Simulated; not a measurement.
The numbers below are computed, except where a source is named.
O4+, 4 electrons, occupied as [He] 2s2.

Code: a radial shooting solver on a logarithmic mesh with Libxc functionals. Model: Dirac Kohn-Sham, PBEsol, spin-unpolarised, spherical densities, finite nucleus; Fermi nuclear charge, rms radius 2.6991 fm.

Energy parts (hartree):
| part | energy |
|---|---|
| total | -68.12702 |
| kinetic | 68.12939 |
| electron-nucleus | -147.33531 |
| Hartree | 16.83707 |
| exchange-correlation | -5.75817 |

Orbitals (lengths in bohr, moments of r in powers of bohr; <r^-3> diverges for s and p1/2; r(90%) holds 90 % of the orbital's charge):
1s1/2: occ. 2; eigenvalue (hartree) -22.72388; <r^4> 0.007412; r(90%) 0.356; <r> 0.1990; small-component weight 7.76e-04
2s1/2: occ. 2; eigenvalue (hartree) -3.76244; <r^4> 1.772; r(90%) 1.43; <r> 0.9321; small-component weight 1.30e-04

The highest occupied level is 2s1/2 at -102.38 eV. The density falls to 0.001 e/bohr^3 at r = 2.13 bohr.

Run time: the calculation behind this took 0.04 s (wall time) on one thread (processor not recorded).
